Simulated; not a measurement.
Input (PBE-QIDH/def2-TZVPD):

Input:
```yaml
crystal:
  periodic: [false, false, false]
  atoms:
    - {symbol: C, position_ang: [-2.43277278, 0.10579874, -0.05190472]}
    - {symbol: C, position_ang: [-0.99922782, 0.58830399, -0.06370154]}
    - {symbol: C, position_ang: [-0.11162489, -0.35959088, 0.02596769]}
    - {symbol: Cl, position_ang: [1.76201171, -0.03261829, 0.03417021]}
    - {symbol: H, position_ang: [-2.95616935, 0.42684390, -0.96185182]}
    - {symbol: H, position_ang: [-2.98740826, 0.56219915, 0.77821323]}
    - {symbol: H, position_ang: [-2.57697373, -0.99583124, 0.03119948]}
    - {symbol: H, position_ang: [-0.17189485, -1.44577189, 0.10937695]}
basis:
  gaussian:
    orbitals: def2-TZVPD
hamiltonian:
  xc: {name: PBE-QIDH}
total_charge: -1
magnetization: {spin_polarized: false}
correlation: {electrons: outside_noble_gas}
```

Output:

```
WARN dft: RAYON_NUM_THREADS=4 ignored (pool sized by the plan → 4); use --threads N
Functional definition: PBE-QIDH
integrals: 0.31 GiB planned
1274 factors; integrals over basis functions are off by at most 1.1e-3 eV
mean field: 1.03 GiB planned
mean field evaluation 1: about -15678.3481 eV, gradient 2.9e1 eV
mean field evaluation 2: about -15678.4046 eV, gradient 2.9e1 eV
mean field evaluation 4: about -15680.6938 eV, gradient 3.6e0 eV
mean field evaluation 8: about -15680.7449 eV, gradient 4.0e-1 eV
mean field evaluation 16: about -15680.7458 eV, gradient 3.1e-4 eV
mean field -15680.74581675 eV, -576.2567799744 hartree, gradient 6.9e-6 eV, S^2 0.000000; 0 other end points of the search recorded, 0 dependent functions left out
8 core orbitals not correlated
reference -15680.74583341 eV, -576.2567805867 hartree; 12, 12 occupied and 173, 173 virtual orbitals, 1274 factors
second order -21.35151949 eV of doubles, -0.00000000 eV of singles
Total energy: -15687.86300658 eV, -576.5183318762 hartree
```
